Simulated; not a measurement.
Stepwise reaction of `COB(Br)Br` with hydrogen fluoride, as a gas-phase model of exchange steps in deposition or etching. ΔE in kJ/mol.

Isolated molecules relaxed with PBE0-D4/def2-TZVP; ΔE leaves out vibrations. CCSD(T)/CBS adds triple-zeta CCSD(T) − MP2 to the extrapolated MP2 energy (def2 sets, frozen cores). This one scheme is used for every species. DFT in def2-TZVPP. B3LYP here is the variant with VWN-RPA as its local correlation; programs differ in this. For Br outer-core shells are correlated without core-valence functions, which leaves a few kJ/mol of doubt a bond. Scalar relativity is left out up to krypton. One conformer a species, not always the lowest.

```tsv
step	reaction	PBE-D4	B3LYP-D4	ωB97M-V	CCSD(T)/CBS
1	`COB(Br)Br` + H–F → `COB(F)Br` + HBr	-61.6	-72.1	-71.9	-59.4
```

Problem. Give the row of step 2, `COB(F)Br` + H–F → `COB(F)F` + HBr. (Estimate.)

Solution. Computed: 
```csv
step,reaction,PBE-D4,B3LYP-D4,ωB97M-V,CCSD(T)/CBS
2,`COB(F)Br` + H–F → `COB(F)F` + HBr,-60.2,-72.0,-70.7,-62.6
```

Problem. By hand: ΔE of the 2 steps together at CCSD(T)/CBS.

Solution. (-59.4) + (-62.6) = -122.0 kJ/mol, or -61.0 kJ/mol a step.

In ΔE the steps differ by no more than 3.2 kJ/mol. All are downhill at CCSD(T)/CBS. PBE-D4 differs from CCSD(T)/CBS by -2.2 to 2.4 kJ/mol a step. Isolated molecules leave out the surface, adducts and barriers. Largest T1 diagnostic: 0.012.

Wall times of runs on species here (2 to 8 atoms): PBE-D4/def2-TZVPP single point (5 runs), 0.2 to 2.5 s each; B3LYP-D4/def2-TZVPP single point (5 runs), 0.25 to 4 s each; PBE0-D4/def2-TZVP relaxation (5 runs), 0.76 to 45 s each; CCSD(T)/def2-TZVPP single point (5 runs), 0.25 s to 2.5 min each. They ran on 2 to 4 threads of AMD EPYC 7R13 or Arm Neoverse V1 (where recorded). Some hosts were shared, so the times are rough. The program was a development build.
